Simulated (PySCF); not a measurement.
Zero-point energy (kcal/mol) of eight compounds of closed-shell metals: PBE-D3(BJ) beside PBE0-D3(BJ), computed with PySCF for isolated molecules in the bases named; differences from unrounded values. The eight are the first of their class met in an unordered collection, after screening for sound electronic states; none was chosen by its value. Each level has its own optimised geometry.

```csv
molecule,basis,PBE0-D3(BJ),PBE-D3(BJ),difference
"C2H6AlCl, SMILES C[CH2][AlH][Cl]",def2-SVP,45.65,44.22,-1.44
"Al(Br)(OMe)(NH2) (CH5AlBrNO), SMILES [Al]([NH2])([Br])[O]C",def2-SVP,43.50,41.96,-1.54
"Al(F)3(MeCN) (C2H3AlF3N), SMILES CC#N.[F][Al]([F])[F] (of its parts, which are bonded in the computed structure), neutral, multiplicity 1",def2-SVP,34.79,33.58,-1.20
"Zn(Br)(OMe) (CH3BrOZn), SMILES C[O][Zn][Br]",def2-SVP,26.41,25.49,-0.93
"Ga(F)2(Cl)(NH3) (ClF2GaH3N), SMILES N.[F][Ga]([F])[Cl] (of its parts, which are bonded in the computed structure), neutral, multiplicity 1",def2-SVP,28.04,27.02,-1.02
"Al(AsH2)(F)(OH) (AlAsFH3O), SMILES [OH][Al]([F])[AsH2]",def2-SVP,20.22,19.45,-0.77
"C2H8AlNO, SMILES CC[O][AlH][NH2]",def2-SVP,64.86,62.68,-2.19
"Ga(F)2(OH)(SH2) (F2GaH3OS), SMILES S.[OH][Ga]([F])[F] (of its parts, which are bonded in the computed structure), neutral, multiplicity 1",def2-SVP,22.39,21.51,-0.89
```

PBE-D3(BJ) lies below PBE0-D3(BJ) in 8 and above it in 0 of the eight; the mean signed difference is -1.25 and the largest -2.19 kcal/mol.
